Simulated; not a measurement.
Consider the formal exchange of groups at a C–C bond: `CC(F)Br` + `[NH2][InH][NH2]` → `[CH3][In]([NH2])[NH2]` + `FCBr`.

Computed with an electronic-structure code on PBE0-D4/def2-TZVP structures; ΔE is electronic, products minus reactants. CCSD(T)/CBS adds triple-zeta CCSD(T) − MP2 to the extrapolated MP2 energy (def2 sets, frozen cores). DFT in def2-TZVPP. B3LYP here is the variant with VWN-RPA as its local correlation; programs differ in this. Elements past krypton have def2 core potentials. For Br, In outer-core shells are correlated without core-valence functions, which leaves a few kJ/mol of doubt a bond. Scalar relativity is left out up to krypton. One conformer a species, not always the lowest.

| level | ΔE (eV) |
| --- | --- |
| revPBE-D4 | 0.02 |
| PBE0-D4 | 0.03 |
| B3LYP-D4 | 0.01 |
| r2SCAN0-D4 | 0.05 |
| PBE | 0.00 |
| BLYP | -0.04 |
| B3LYP | -0.01 |
| BHLYP | 0.03 |

(1) What does CCSD(T)/CBS give? (Estimate.)

Largest T1 diagnostic among the species: 0.015.

## Answers

(1) The program gave: -0.03 eV. The listed levels differ from it by 0.05, 0.06, 0.04, 0.08, 0.03, -0.01, 0.02, 0.06 eV.

Leaving LDA and LC-ωPBE aside and taking each functional with its dispersion term where it has one, the values, not all of them listed here, spread over 0.17 eV, from B2PLYP to B97M-V. LDA lies +0.15 eV from PBE without D4. From BLYP to BHLYP (50 % exact exchange), in def2-TZVPP and without D4, ΔE moves by +0.08 eV. In def2-TZVPP, CCSD(T) changes the Hartree–Fock value by −0.09 eV (the triples alone add −0.01 eV) and MP2 changes it by −0.13 eV.

CCSD(T)/CBS has its own doubt, a few kJ/mol and more with outer-core shells, so smaller differences from it don't rank the levels.

Wall times of runs on species here (5 to 11 atoms): revPBE-D4/def2-TZVPP single point (4 runs), 0.65 to 3.1 s each; PBE0-D4/def2-TZVPP single point (4 runs), 0.85 to 4.2 s each; B3LYP-D4/def2-TZVPP single point (4 runs), 1.1 to 7 s each; r2SCAN0-D4/def2-TZVPP single point (4 runs), 1.5 to 7 s each; PBE0-D4/def2-TZVP relaxation (4 runs), 6.5 to 32 s each; CCSD(T)/def2-TZVPP single point (4 runs), 4.7 s to 11 min each. They ran on 2 to 4 threads (processor not recorded). The program was a development build.
